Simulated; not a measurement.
The francium ion Fr38+, 49 electrons, occupied as [Kr] 4d10 4f3. Calculated with a radial shooting solver on a logarithmic mesh with Libxc functionals: Dirac Kohn-Sham, LDA (Slater exchange, Perdew-Wang correlation), spin-unpolarised, spherical densities, finite nucleus; open shells fill j = l - 1/2 first; Fermi nuclear charge, rms radius 5.6951 fm.

Normalised radial functions P(r) = r R(r) (large component), r in bohr:

r           4d5/2
0.002183   0.0003
0.002461   0.0004
0.002775   0.0005
0.003129   0.0007
0.003528   0.0010
0.003977   0.0015
0.004485   0.0020
0.005056   0.0029
0.005747   0.0041
0.006479   0.0057
0.007306   0.0079
0.008237   0.0109
0.009287   0.0151
0.01047    0.0207
0.01181    0.0283
0.01331    0.0386
0.01501    0.0523
0.01692    0.0705
0.01908    0.0944
0.02151    0.1254
0.02426    0.1651
0.02757    0.2191
0.03108    0.2825
0.03505    0.3596
0.03951    0.4515
0.04455    0.5577
0.05023    0.6764
0.05664    0.8032
0.06386    0.9307
0.072      1.0477
0.08118    1.1396
0.09153    1.1882
0.1032     1.1735
0.1164     1.0766
0.1322     0.8665
0.1491     0.5641
0.1681     0.1687
0.1895    -0.2939
0.2137    -0.7814
0.241     -1.2392
0.2717    -1.6090
0.3063    -1.8411
0.3454    -1.9064
0.3894    -1.8052
0.4391    -1.5672
0.495     -1.2449
0.5626    -0.8778
0.6344    -0.5689
0.7153    -0.3292
0.8064    -0.1680
0.9093    -0.0745
1.025     -0.0283
1.156     -0.0090

4d5/2: eigenvalue -1890.1 eV, 1 radial node at r = 0.176 bohr, <r> = 0.357 bohr, 90 % of the charge inside 0.522 bohr.

Run time: the calculation behind this took 0.11 s on one thread (processor not recorded).
